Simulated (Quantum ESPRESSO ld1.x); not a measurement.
Input file for ld1.x (Quantum ESPRESSO 7.5):

```
 &input
    atom='No',
    iswitch=1,
    rel=1,
    dft='PBE',
    config='[Xe] 4f14 5d10 5f12 6s1 6p6 7s1 6d0 7p0',
    verbosity='high',
    prefix='ld1',
    max_out_wfc=37,
    file_charge='ld1.rho',
 /
```

Command: `OMP_NUM_THREADS=1 ld1.x < ld1.in > ld1.out`

Standard output:

```
     Program LD1 v.7.5 starts

     --------------------------- All-electron run ----------------------------

     scalar relativistic calculation

     atomic number is102.00
     dft =PBE   lsd =0 sic =0 latt =0  beta=0.20 tr2=1.0E-14
     Exchange-correlation= PBE
                           (   1   4   3   4   0   0   0)
     mesh =2155 r(mesh) = 100.18587 a.u. xmin = -8.00 dx = 0.00800
     1 Ry =  13.60569312 eV, c = 137.03599908

     n l     nl                  e(Ry)          e(Ha)          e(eV)
     1 0     1S 1( 2.00)  -11064.005498150   -5532.002749075-150533.4635189
     2 0     2S 1( 2.00)   -2158.886246686   -1079.443123343 -29373.1437599
     2 1     2P 1( 6.00)   -1713.362932720    -856.681466360 -23311.4902709
     3 0     3S 1( 2.00)    -565.232570545    -282.616285272  -7690.3808980
     3 1     3P 1( 6.00)    -444.580173884    -222.290086942  -6048.8214144
     4 0     4S 1( 2.00)    -155.192709103     -77.596354551  -2111.5043750
     4 1     4P 1( 6.00)    -116.036503142     -58.018251571  -1578.7570528
     3 2     3D 1(10.00)    -357.594535608    -178.797267804  -4865.3215139
     5 0     5S 1( 2.00)     -39.101153071     -19.550576535   -531.9982894
     5 1     5P 1( 6.00)     -26.477975279     -13.238987640   -360.2512062
     4 2     4D 1(10.00)     -82.880492698     -41.440246349  -1127.6465495
     4 3     4F 1(14.00)     -49.786817080     -24.893408540   -677.3841548
     5 2     5D 1(10.00)     -14.986203327      -7.493101663   -203.8976835
     5 3     5F 1(12.00)      -4.446665732      -2.223332866    -60.4999694
     6 0     6S 1( 1.00)      -8.590709648      -4.295354824   -116.8825592
     6 1     6P 1( 6.00)      -5.479156003      -2.739578001    -74.5477151
     7 0     7S 1( 1.00)      -2.754266390      -1.377133195    -37.4737033
     6 2     6D 1( 0.00)      -2.866844275      -1.433422137    -39.0054034
     7 1     7P 1( 0.00)      -2.020349339      -1.010174670    -27.4882531

     final scf error:  4.4E-15 reached in  43 iterations

     Etot =  -73172.409577 Ry,  -36586.204789 Ha, -995561.349779 eV

     Ekin =   91079.220649 Ry,   45539.610325 Ha, 1239195.926033 eV
     Encl = -189519.774304 Ry,  -94759.887152 Ha,-2578547.889914 eV
     Eh   =   26408.082400 Ry,   13204.041200 Ha,  359300.265105 eV
     Exc  =   -1139.938323 Ry,    -569.969162 Ha,  -15509.651003 eV

     normalization and overlap integrals

     s(1S/1S) =  1.000000  <r> =   0.0116  <r2> =    0.0002  r(max) =   0.0066
     s(1S/2S) = -0.070988
     s(1S/3S) = -0.030673
     s(1S/4S) = -0.015787
     s(1S/5S) = -0.008280
     s(1S/6S) = -0.003821
     s(1S/7S) = -0.001676
     s(2S/2S) =  1.000000  <r> =   0.0486  <r2> =    0.0028  r(max) =   0.0407
     s(2S/3S) = -0.020699
     s(2S/4S) = -0.010113
     s(2S/5S) = -0.005235
     s(2S/6S) = -0.002408
     s(2S/7S) = -0.001055
     s(2P/2P) =  1.000000  <r> =   0.0469  <r2> =    0.0027  r(max) =   0.0361
     s(2P/3P) = -0.014963
     s(2P/4P) = -0.007009
     s(2P/5P) = -0.003489
     s(2P/6P) = -0.001442
     s(2P/7P) = -0.000647
     s(3S/3S) =  1.000000  <r> =   0.1258  <r2> =    0.0182  r(max) =   0.1161
     s(3S/4S) = -0.007602
     s(3S/5S) = -0.003767
     s(3S/6S) = -0.001715
     s(3S/7S) = -0.000750
     s(3P/3P) =  1.000000  <r> =   0.1329  <r2> =    0.0205  r(max) =   0.1218
     s(3P/4P) = -0.006065
     s(3P/5P) = -0.002889
     s(3P/6P) = -0.001183
     s(3P/7P) = -0.000530
     s(4S/4S) =  1.000000  <r> =   0.2698  <r2> =    0.0821  r(max) =   0.2585
     s(4S/5S) = -0.002824
     s(4S/6S) = -0.001247
     s(4S/7S) = -0.000543
     s(4P/4P) =  1.000000  <r> =   0.2959  <r2> =    0.0994  r(max) =   0.2822
     s(4P/5P) = -0.002228
     s(4P/6P) = -0.000888
     s(4P/7P) = -0.000396
     s(3D/3D) =  1.000000  <r> =   0.1216  <r2> =    0.0173  r(max) =   0.1006
     s(3D/4D) = -0.004446
     s(3D/5D) = -0.001904
     s(3D/6D) = -0.000617
     s(5S/5S) =  1.000000  <r> =   0.5444  <r2> =    0.3312  r(max) =   0.5226
     s(5S/6S) = -0.000872
     s(5S/7S) = -0.000373
     s(5P/5P) =  1.000000  <r> =   0.6203  <r2> =    0.4317  r(max) =   0.5892
     s(5P/6P) = -0.000610
     s(5P/7P) = -0.000269
     s(4D/4D) =  1.000000  <r> =   0.3056  <r2> =    0.1073  r(max) =   0.2845
     s(4D/5D) = -0.001658
     s(4D/6D) = -0.000524
     s(4F/4F) =  1.000000  <r> =   0.2945  <r2> =    0.1005  r(max) =   0.2424
     s(4F/5F) = -0.000945
     s(5D/5D) =  1.000000  <r> =   0.7122  <r2> =    0.5753  r(max) =   0.6538
     s(5D/6D) = -0.000353
     s(5F/5F) =  1.000000  <r> =   0.9577  <r2> =    1.0871  r(max) =   0.7734
     s(6S/6S) =  1.000000  <r> =   1.1661  <r2> =    1.5148  r(max) =   1.0822
     s(6S/7S) = -0.000214
     s(6P/6P) =  1.000000  <r> =   1.4379  <r2> =    2.3106  r(max) =   1.3009
     s(6P/7P) = -0.000140
     s(7S/7S) =  1.000000  <r> =   2.5832  <r2> =    7.3886  r(max) =   2.4086
     s(6D/6D) =  1.000000  <r> =   1.9873  <r2> =    4.4541  r(max) =   1.7212
     s(7P/7P) =  1.000000  <r> =   3.2003  <r2> =   11.3411  r(max) =   3.0133

     ------------------------ End of All-electron run ------------------------
```

Run on one thread of a shared host, so times are rough (Intel(R) Xeon(R) Processor @ 2.60GHz): 0.75 s of CPU time, 2 s wall, 43 iterations on 2155 mesh points.
